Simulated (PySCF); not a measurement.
## [Ce(CO)]3+ at several levels of theory

Computed with PySCF 2.14.0 (density fitting, no spin-orbit coupling) at the geometry relaxed with PBE0:

```xyz
3
[Ce(CO)]3+ (singlet in the valence; each metal's 4f electrons, 1 of them, lie in its core potential, out of spins and levels)
Ce    0.0000    0.0000   -0.6821
C     0.0000    0.0000    2.0362
O     0.0000    0.0000    3.1478
```

```
level                                                 basis    state  HOMO (eV)  gap (eV)  charge on Ce1 (e)  population of f-type functions on Ce1 (polarisation alone where 4f lies in the core)  dipole about the centre of mass (D)  largest force component (eV/Å)
 PBE0     Ce lcecp-1-SVP with ECP47, C def2-SVP, O def2-SVP  singlet     -27.92      7.24               2.70                                                                                  0.01                                 3.21                            0.00
B3LYP                                              the same  singlet     -27.63      6.65               2.68                                                                                  0.01                                 3.16                            0.42
 PBE0  Ce lcecp-1-TZVP with ECP47, C def2-TZVP, O def2-TZVP  singlet     -27.81      7.20               2.72                                                                                  0.01                                 3.10                            0.66
```

In the lcecp rows the 4f levels are missing from HOMO and gap, and the state counts the valence alone.

Charges are Mulliken's, which hang on the basis. The relaxation used the grid (50, 194), these runs (75, 302) or, all-electron (x2c bases, spin-free X2C Hamiltonian), (99, 590).

Task: What does M06-L with Ce lcecp-1-SVP with ECP47, C def2-SVP, O def2-SVP give here?

Result: state singlet, HOMO (eV) -26.45, gap (eV) 5.48, charge on Ce1 (e) 2.73, population of f-type functions on Ce1 (polarisation alone where 4f lies in the core) 0.01, dipole about the centre of mass (D) 3.25, largest force component (eV/Å) 0.78. Time: 1.6 s on 2 threads of Arm Neoverse V2, with other jobs on the host, from an already converged density.

In the first row's basis the gap widens with exact exchange: 5.5 eV for M06-L (none); 6.6 to 7.2 eV for B3LYP, PBE0 (a fixed share).

An lcecp potential fixes the number of 4f electrons, so in runs with it no electron can move into or out of that shell.
